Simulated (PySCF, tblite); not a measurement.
Isomers of C4H12O3Si2. Computed values, GFN2-xTB/tblite, gas phase, harmonic and unscaled. The method is semi-empirical: single wavenumbers can be off by several per cent or more. Modes of hydrogen on silicon can be 10 to 20 % off. One conformer each.

Electronic energies: PBE0/pcSseg-1 single points on the GFN2-xTB geometries (PySCF, gas phase).

```tsv
SMILES	electronic energy, lowest = 0 (kJ/mol)
CC(C)OC(=O)[SiH2]O[SiH3]	12.5
CC[C@@]1(O[SiH3])CO[SiH2]O1	0.0
CC[Si@H]([SiH3])OC(=O)OC	71.6
C=CO[Si@@](O)([SiH3])COC	150.5
```

**Question.** How do GFN2-xTB zero-point energies change the relative energies?

**Answer.** 
```csv
SMILES,ZPE (kJ/mol),of it from modes above 1550 cm⁻¹,electronic (kJ/mol),"with ZPE, lowest = 0 (kJ/mol)",lowest mode (cm⁻¹),rings
CC[C@@]1(O[SiH3])CO[SiH2]O1,405.2,194.5,0.0,0.0,49,1
CC(C)OC(=O)[SiH2]O[SiH3],395.2,205.3,12.5,2.5,18i,0
CC[Si@H]([SiH3])OC(=O)OC,401.0,207.0,71.6,67.3,15,0
C=CO[Si@@](O)([SiH3])COC,399.4,215.0,150.5,144.7,32,0
```

The zero-point energies span 10.0 kJ/mol, from `CC(C)OC(=O)[SiH2]O[SiH3]` to `CC[C@@]1(O[SiH3])CO[SiH2]O1`. Slightly imaginary modes are left out of the zero-point energy: `CC(C)OC(=O)[SiH2]O[SiH3]` 18.3i cm⁻¹. The order is unchanged.

**Question.** And how do the electronic energies of GFN2-xTB itself compare?

**Answer.** `CC[C@@]1(O[SiH3])CO[SiH2]O1` 0.0; `CC(C)OC(=O)[SiH2]O[SiH3]` 173.2; `CC[Si@H]([SiH3])OC(=O)OC` 304.7; `C=CO[Si@@](O)([SiH3])COC` 382.8 kJ/mol, lowest = 0. Against the energies above, taken from the same isomer `CC[C@@]1(O[SiH3])CO[SiH2]O1`, the largest difference is 233.1 kJ/mol.

Wall time of the runs with 21 atoms in the input: PBE0/pcSseg-1 NMR shielding in PySCF (4 runs), 66 s to 2.6 min each. They ran on one thread of various Arm Neoverse and Intel Xeon processors. The times give a sense of scale. The hosts were shared, so the times are rough.
